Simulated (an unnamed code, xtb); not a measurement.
## Relative energy of two isomers of C7H7NS

Structure a: `[H]/N=C/c1ccccc1S`, a singlet. Structure b: `Cc1cc2sccc2[nH]1`, a singlet. Both are isolated molecules in the gas phase, relaxed with r2SCAN-D4/def2-SVP; the shapes shown needn't be the lowest conformers.

a (Å):

```yaml
atoms:
  - { symbol: C, position_ang: [-1.9601, 0.4626, 2.9052] }
  - { symbol: C, position_ang: [-0.8251, 0.3673, 1.9710] }
  - { symbol: C, position_ang: [0.1120, 1.4154, 1.9147] }
  - { symbol: C, position_ang: [1.1982, 1.3697, 1.0484] }
  - { symbol: C, position_ang: [1.3624, 0.2559, 0.2143] }
  - { symbol: C, position_ang: [0.4482, -0.7954, 0.2512] }
  - { symbol: C, position_ang: [-0.6523, -0.7549, 1.1251] }
  - { symbol: N, position_ang: [-2.1203, 1.4707, 3.6743] }
  - { symbol: S, position_ang: [-1.8240, -2.0891, 1.1825] }
  - { symbol: H, position_ang: [-2.9633, 1.3489, 4.2440] }
  - { symbol: H, position_ang: [-2.6591, -0.3980, 2.8907] }
  - { symbol: H, position_ang: [-0.0558, 2.2643, 2.5832] }
  - { symbol: H, position_ang: [1.9163, 2.1935, 1.0181] }
  - { symbol: H, position_ang: [2.2110, 0.2018, -0.4741] }
  - { symbol: H, position_ang: [0.5897, -1.6588, -0.4056] }
  - { symbol: H, position_ang: [-1.2182, -2.8310, 0.2311] }
```

b (Å):

```xyz
16

C    -2.3290    1.8316    2.4555
C    -1.1743    1.0994    1.8659
C    -0.8439    0.8769    0.5338
C     0.3601    0.1195    0.5425
C     2.4523   -1.1943    0.8141
C     1.9298   -0.8515    2.0416
C     0.7340   -0.1014    1.8770
N    -0.2149    0.5044    2.6677
S     1.5064   -0.6124   -0.5312
H    -2.9545    1.1779    3.0887
H    -2.9684    2.2305    1.6565
H    -2.0046    2.6827    3.0799
H    -1.4175    1.2286   -0.3218
H     3.3582   -1.7669    0.6145
H     2.3902   -1.1308    2.9910
H    -0.2220    0.5192    3.6793
```

Runs give these differences E(b) − E(a): GFN2-xTB −26.2 kcal/mol; HF/STO-3G −29.8 kcal/mol (at GFN2-xTB geometries); r2SCAN-D4/def2-SVP//GFN2-xTB −8.5 kcal/mol.

Estimate E(b) − E(a) at the level CCSD(T)/def2-SVP + ΔMP2/def2-TZVPP.

Calculated at CCSD(T)/def2-SVP + ΔMP2/def2-TZVPP: E(b) − E(a) = −4.1 kcal/mol, so structure b lies lower.

How the difference moves with the method:

```csv
level,geometry,E(b) − E(a) (kcal/mol),departure from the last row (kcal/mol),"job, with rough time for the two"
GFN2-xTB,GFN2-xTB,−26.2,−22.1,optimisation
HF/STO-3G,GFN2-xTB,−29.8,−25.6,"single point, 0.6 s"
r2SCAN-D4/def2-SVP//GFN2-xTB,GFN2-xTB,−8.5,−4.4,"single point, 5.8 s"
r2SCAN-D4/def2-SVP,r2SCAN-D4/def2-SVP,−8.2,−4.0,"optimisation, 40 s"
HF/def2-SVP,r2SCAN-D4/def2-SVP,+3.7,+7.8,part of the CCSD(T) run
MP2/def2-SVP,r2SCAN-D4/def2-SVP,−8.1,−3.9,part of the CCSD(T) run
CCSD(T)/def2-SVP,r2SCAN-D4/def2-SVP,−2.7,+1.4,single point
CCSD(T)/def2-SVP + ΔMP2/def2-TZVPP,r2SCAN-D4/def2-SVP,−4.1,,"single point, 3.2 min"
```

As drawn, b has 2 C∷S, 2 C∷N, 1 C–H in place of 1 C=N, 1 C∷C, 1 C–S, 1 S–H (∷ is an aromatic bond). Structure a has a 6-membered ring (with an aromatic ring), b 2 5-membered rings (with an aromatic ring).

HF/def2-SVP puts the two in the other order. The largest departure from CCSD(T)/def2-SVP + ΔMP2/def2-TZVPP is that of HF/STO-3G, 25.6 kcal/mol. The last row adds to CCSD(T) the change of the MP2 difference between the two basis sets, here −1.4 kcal/mol.

With thermal terms from frequencies at re-optimised GFN2-xTB minima (ideal gas, soft modes damped towards free rotors, one conformer each, 298.15 K, 1 atm): the zero-point term adds +2.7 kcal/mol; ΔH is −1.8 and ΔG −0.9 kcal/mol.

The correlated steps freeze 13 core orbitals. Run with the unnamed code, xtb 6.7.1; the last row on 4 threads of Arm Neoverse V1 on a shared host.
